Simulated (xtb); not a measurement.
CH2I (SMILES [CH2]I), doublet, from a rough starting geometry.

xtb was given this input:
```
$ xtb mol.xyz --gfn 2 --uhf 1 --opt vtight --json

# file mol.xyz
4

C     -0.24971063    -0.00360075     0.03729325
I      1.78014898     0.02850271    -0.01442636
H     -0.74410745     0.90506538    -0.05245483
H     -0.75251461    -0.93908378    -0.01142822
```

Problem. What does this run give for the dipole moment, total energy at the end of the optimisation?

Solution. 
```yaml
dipole_moment: 1.81 D
total_energy_at_the_end_of_the_optimisation: -6.8787 Eh
```
